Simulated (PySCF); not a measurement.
Al(F)(Et)(OH) (C₂H₆AlFO), SMILES [CH2]([Al]([F])[OH])C.

Geometry: B3LYP-D3(BJ)/def2-SVP. The values are those of a single conformer.

Two levels are set side by side: TDA-PBE/def2-SVPD (PySCF) and TDA-LC-ωPBE/def2-SVPD (PySCF). Vertical, same geometry. The lowest singlet is HOMO→LUMO 96 % with PBE and HOMO→LUMO 80 % with the other functional; states are paired by order. Differences are taken from unrounded values.

| quantity | TDA-LC-ωPBE |
|---|---|
| lowest singlet excitation (eV) | 7.47 |
| lowest triplet excitation (TDA) (eV) | 6.72 |
| first bright state (f over 0.05) (eV) | 7.47 |
| its oscillator strength | 0.12 |

What does TDA-PBE give, and how far is it from TDA-LC-ωPBE? (Estimate from the structure and the level; the computed values follow.)


| quantity | TDA-PBE | TDA-PBE minus TDA-LC-ωPBE |
|---|---|---|
| lowest singlet excitation (eV) | 5.92 | -1.55 |
| lowest triplet excitation (TDA) (eV) | 5.39 | -1.33 |
| first bright state (f over 0.05) (eV) | 5.92 | -1.55 |
| its oscillator strength | 0.10 | -0.02 |

Functionals without exact exchange tend to place singlet excitations lower, as here. Differences between two approximate levels are no errors against the true value.

Rough cost on one machine, each run with all the roots and properties that it gave: TDA-LC-ωPBE against TDA-PBE about 4 times.
